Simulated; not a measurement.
**One molecule, several partners**

CH₃I (SMILES CI) beside different partners, each pair relaxed from a docking trial to one local arrangement, named by its closest contact against the van der Waals radii; a more strongly bound one may exist. Pairs that react, share a proton or have a doubtful reference are left out. Counterpoise interaction energies from the frozen fragments; negative means bound. Gas-phase electronic energies, without zero-point energy, by CCSD(T) at an estimated basis limit (MP2 extrapolated from triple and quadruple zeta, plus CCSD(T) − MP2 in triple zeta); the program, def2-TZVPPD and QZVPPD, frozen cores, core potentials past krypton, on PBE0-D4/def2-TZVP (TZVPD for anions) structures. Extrapolation: Hartree–Fock as exp(−7.88 √X), correlation as X^−2.97.

```csv
partner,"closest contact, atom of CH₃I first (Å)",interaction energy (kcal/mol)
HCl,I···H 2.66,?
Cl⁻,C···Cl 3.02,-11.64
H₂S,I···H 3.03,-2.48
Br⁻,C···Br 3.20,-10.63
HCN,H···N 2.54,-3.09
F⁻,H···F 1.51,-21.24
```

Task: What is the interaction energy with HCl? (An estimate is asked for; the value comes from the calculation.)

Result: By the calculation: -3.17 kcal/mol. It counts from the two fragments frozen as in the pair.

Task: Which of these pairs would not bind at these structures without electron correlation? (A judgement: the text doesn't fix the answer.)

Result: Computed: HCl, H₂S: the Hartree–Fock interaction is repulsive at this distance, so correlation does the binding there; at its own, longer distance Hartree–Fock may still bind a polar pair.

The T1 diagnostic stays at or below 0.023. The filled d shells of Br, I are correlated in sets not built for that, so values that involve them are less sure.

For scale, one of the runs: CCSD(T)/def2-TZVPPD, 238 basis functions, launched by `dft run in.yaml --threads 4 --pin off --events-out ev --progress --plain --max-ram 9574MiB`. Time: 2.1 min of wall clock on 4 CPU threads of an Arm Neoverse V2; the host was shared. Peak host memory: 5.1 GiB.
